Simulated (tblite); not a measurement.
Parent: `[CH2:1]=[C:2]([C:3]#[N:4])[Si:5]([CH3:6])([CH3:7])[Cl:8]` with C1–C2–Si5–C6 117°, C5H8ClNSi.

Structures optimised with GFN2-xTB, isolated species. One conformer each, not checked by frequencies here.

| coordinate of the parent | value |
| --- | --- |
| C1=C2 | 1.334 Å |
| C2–C3 | 1.409 Å |
| C3≡N4 | 1.148 Å |
| C2–Si5 | 1.911 Å |
| Si5–C6 | 1.902 Å |
| Si5–C7 | 1.901 Å |
| Si5–Cl8 | 2.037 Å |
| C1–C2–C3 | 120.0° |
| C1–C2–Si5 | 125.0° |
| C3–C2–Si5 | 114.9° |
| C2–C3–N4 | 177.4° |
| C2–Si5–C6 | 108.8° |
| C2–Si5–C7 | 108.7° |
| C2–Si5–Cl8 | 107.1° |
| C6–Si5–C7 | 112.3° |
| C6–Si5–Cl8 | 109.8° |
| C7–Si5–Cl8 | 110.0° |

**Question.** How does the shared frame change in `[CH2:1]=[C:2]([C:3]#[N:4])[SiH:5]([CH3:6])[CH3:7]` with C1–C2–Si5–C6 120°, C5H9NSi? Atoms pair as C1 = C1, C2 = C2, C3 = C3, N4 = N4, Si5 = Si5, C6 = C6, C7 = C7 (parent first).

**Answer.** 
| parent | relative | value in the relative | change |
| --- | --- | --- | --- |
| C1=C2 | C1=C2 | 1.332 Å | -0.002 |
| C2–C3 | C2–C3 | 1.407 Å | -0.002 |
| C3≡N4 | C3≡N4 | 1.148 Å | 0.000 |
| C2–Si5 | C2–Si5 | 1.910 Å | -0.001 |
| Si5–C6 | Si5–C6 | 1.900 Å | -0.002 |
| Si5–C7 | Si5–C7 | 1.899 Å | -0.002 |
| C1–C2–C3 | C1–C2–C3 | 120.0° | 0.0 |
| C1–C2–Si5 | C1–C2–Si5 | 124.7° | -0.3 |
| C3–C2–Si5 | C3–C2–Si5 | 115.2° | +0.3 |
| C2–C3–N4 | C2–C3–N4 | 177.0° | -0.4 |
| C2–Si5–C6 | C2–Si5–C6 | 107.9° | -0.9 |
| C2–Si5–C7 | C2–Si5–C7 | 107.9° | -0.8 |
| C6–Si5–C7 | C6–Si5–C7 | 110.8° | -1.5 |

No shared bond changes by more than 0.004 Å.

**Question.** How does the shared frame change in `[CH2:1]=[C:2]([C:3]#[N:4])[Si@:5]([CH3:6])([SiH3:7])[Cl:8]` with C1–C2–Si5–C6 -124°, C4H8ClNSi2? Atoms pair as C1 = C1, C2 = C2, C3 = C3, N4 = N4, Si5 = Si5, C7 = C6, Cl8 = Cl8 (parent first).

**Answer.** 
```csv
parent,relative,value in the relative,change
C1=C2,C1=C2,1.334 Å,0.000
C2–C3,C2–C3,1.408 Å,-0.001
C3≡N4,C3≡N4,1.148 Å,0.000
C2–Si5,C2–Si5,1.915 Å,+0.004
Si5–C7,Si5–C6,1.908 Å,+0.007
Si5–Cl8,Si5–Cl8,2.049 Å,+0.012
C1–C2–C3,C1–C2–C3,120.1°,+0.1
C1–C2–Si5,C1–C2–Si5,125.3°,+0.3
C3–C2–Si5,C3–C2–Si5,114.6°,-0.3
C2–C3–N4,C2–C3–N4,177.2°,-0.2
C2–Si5–C7,C2–Si5–C6,105.5°,-3.2
C2–Si5–Cl8,C2–Si5–Cl8,105.2°,-1.9
C7–Si5–Cl8,C6–Si5–Cl8,107.4°,-2.6
```

Of the parent's bonds, Si5–Cl8 changes most (+0.012 Å). Bonds of the relative outside the shared frame: Si5–Si7 2.329 Å.

**Question.** How does the shared frame change in `[CH2:1]=[C:2]([C:3]#[N:4])[Si:5]([CH3:6])([CH3:7])[F:8]` with C1–C2–Si5–C6 116°, C5H8FNSi? Atoms pair as C1 = C1, C2 = C2, C3 = C3, N4 = N4, Si5 = Si5, C6 = C6, C7 = C7 (parent first).

**Answer.** 
```
   parent   relative  value in the relative  change
    C1=C2      C1=C2                1.334 Å   0.000
    C2–C3      C2–C3                1.408 Å  -0.001
    C3≡N4      C3≡N4                1.148 Å   0.000
   C2–Si5     C2–Si5                1.903 Å  -0.008
   Si5–C6     Si5–C6                1.893 Å  -0.009
   Si5–C7     Si5–C7                1.893 Å  -0.008
 C1–C2–C3   C1–C2–C3                 120.1°    +0.1
C1–C2–Si5  C1–C2–Si5                 123.9°    -1.1
C3–C2–Si5  C3–C2–Si5                 116.0°    +1.1
 C2–C3–N4   C2–C3–N4                 177.4°     0.0
C2–Si5–C6  C2–Si5–C6                 110.9°    +2.1
C2–Si5–C7  C2–Si5–C7                 110.8°    +2.1
C6–Si5–C7  C6–Si5–C7                 115.0°    +2.7
```

Of the parent's bonds, C2–Si5, Si5–C6 and Si5–C7 change most and about equally (-0.009 to -0.008 Å). Bonds of the relative outside the shared frame: Si5–F8 1.628 Å.

**Question.** How does the shared frame change in `[CH2:1]=[C:2]([C:3]#[N:4])[SiH2:5][Si:6]([CH3:7])([CH3:8])[Cl:9]` with C1–C2–Si5–Si6 -110°, C2–Si5–Si6–C7 88°, C5H10ClNSi2? Atoms pair as C1 = C1, C2 = C2, C3 = C3, N4 = N4, Si5 = Si5 (parent first).

**Answer.** 
```csv
parent,relative,value in the relative,change
C1=C2,C1=C2,1.333 Å,-0.001
C2–C3,C2–C3,1.407 Å,-0.002
C3≡N4,C3≡N4,1.148 Å,0.000
C2–Si5,C2–Si5,1.906 Å,-0.005
C1–C2–C3,C1–C2–C3,119.8°,-0.2
C1–C2–Si5,C1–C2–Si5,124.6°,-0.4
C3–C2–Si5,C3–C2–Si5,115.6°,+0.7
C2–C3–N4,C2–C3–N4,177.4°,0.0
```

Of the parent's bonds, C2–Si5 changes most (-0.005 Å). Bonds of the relative outside the shared frame: Si5–Si6 2.333, Si6–C7 1.911, Si6–C8 1.908, Si6–Cl9 2.050 Å.

The numbers are calculated, not measured.

Run times: 5 timed runs behind this (GFN2-xTB geometry optimisation; inputs of 16 to 19 atoms) needed 0.33 to 2.4 s of wall time each (median 0.79 s), on one thread of Arm Neoverse N1 or Intel Xeon at 2.7 GHz. The hosts were shared with other jobs, which can slow a run.
